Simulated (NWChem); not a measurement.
Species: C$_{4}$H$_{12}$NSi, doublet; SMILES C[N][Si](C)(C)C

```xyz
18

C     -0.0917    -2.4603     0.0011
N     -0.7634    -1.2163     0.0082
Si    -0.0090     0.3773     0.0001
C      1.8768     0.3257    -0.0183
C     -0.6207     1.2527     1.5473
C     -0.6515     1.2517    -1.5353
H      1.0179    -2.4446    -0.0058
H     -0.4286    -3.0580    -0.8707
H     -0.4184    -3.0635     0.8729
H      2.2916     1.3468    -0.0220
H      2.2618    -0.1904    -0.9126
H      2.2791    -0.1909     0.8680
H     -0.2587     0.7549     2.4605
H     -0.2700     2.2971     1.5688
H     -1.7210     1.2566     1.5765
H     -0.3090     0.7527    -2.4553
H     -1.7522     1.2565    -1.5417
H     -0.3006     2.2958    -1.5653
```
Atoms are numbered in this order, from 1.

Computed with NWChem. Spin-unrestricted. All runs use the structure optimised with PBE0/def2-SVP, spin-unrestricted. Not confirmed as a minimum by frequencies. No stability test was run on the SCF state.

For level PBE/aug-cc-pVDZ:

```yaml
highest occupied level (eV): -5.14
```

Question: What are these values for level PBE/cc-pVDZ?

Answer: 
| Item | Result |
|---|---|
| highest occupied level (eV) | -4.82 |
